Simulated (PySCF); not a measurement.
The vertical singlet excitations below were computed for one of the candidates. Computed with TDDFT CAM-B3LYP/def2-SVPD, vertical, gas phase, core orbitals frozen in the response in PySCF. Geometries: GFN2-xTB, one conformer each.

```csv
state,ν̃ (cm⁻¹),f,"main configurations (H = HOMO, L = LUMO)"
S1,17670,0.0001,H→L (98%)
S2,33240,0.0011,"H-2→L (55%), H-3→L (42%)"
S3,36140,0.291,H-1→L (91%)
S4,47150,0.0023,"H-3→L (55%), H-2→L (43%)"
S5,49240,0.022,"H→L+1 (55%), H→L+2 (17%)"
S6,50660,0.143,"H→L+4 (26%), H→L+2 (22%), H-4→L (21%)"
S7,51300,0.120,"H-4→L (62%), H→L+4 (14%), H→L+2 (9%)"
S8,51570,0.0011,"H-1→L+1 (52%), H-1→L+4 (17%), H-1→L+7 (8%)"
```

Orbital energies (eV): HOMO-3 -9.65, HOMO-2 -9.18, HOMO-1 -8.62, HOMO -7.69, LUMO -1.48, LUMO+1 0.93, LUMO+2 1.23.

Problem. Which structure fits? All have the formula C7H8S.
A. `CC#CC(S)C#CC`
B. `C1CC1c1cscc1`
C. `C=CCC#CC(C)=S`
D. `C1=CSC(C2CC2)=C1`
E. `CSC=C1C=CC=C1`

Solution. C. Its S1, at 2.19 eV, is the lowest among the candidates; the nearest of the others has S1 at 3.44 eV. S1 is HOMO→LUMO (98%). S1 has the pattern of n→π* at C=S. At the same level the other candidates give, for their lowest levels:
- `c1cc(C2CC2)cs1`: 5.59 eV (f 0.109); 6.00 eV (f 0.076); 6.00 eV (f 0.002); 6.37 eV (f 0.003); 6.51 eV (f 0.003); T1 3.79 eV; HOMO -7.70, LUMO 0.80 eV
- `c1csc(C2CC2)c1`: 5.37 eV (f 0.170); 5.91 eV (f 0.002); 5.92 eV (f 0.074); 6.32 eV (f 0.000); 6.38 eV (f 0.002); T1 3.57 eV; HOMO -7.52, LUMO 0.74 eV
- `CSC=C1C=CC=C1`: 3.44 eV (f 0.011); 4.20 eV (f 0.519); 5.45 eV (f 0.001); 5.96 eV (f 0.006); 6.24 eV (f 0.001); T1 2.34 eV; HOMO -7.35, LUMO -0.80 eV
- `CC#CC(S)C#CC`: 5.06 eV (f 0.004); 5.93 eV (f 0.035); 6.01 eV (f 0.008); 6.14 eV (f 0.048); 6.46 eV (f 0.028); T1 4.46 eV; HOMO -8.18, LUMO 0.69 eV

Conformer computed: `[CH2:1]=[CH:2][CH2:3][C:4]#[C:5][C:6]([CH3:7])=[S:8]`: C1–C2–C3–C4 122°.
Triplets come from the Tamm–Dancoff approximation.

Timing: 5 timed runs behind this (TDDFT CAM-B3LYP/def2-SVPD; inputs of 16 atoms) took 52 to 99 s of wall time each (median 97 s), on one thread of Arm Neoverse N1 or Arm Neoverse V1 (where recorded). Some hosts were shared with other jobs.
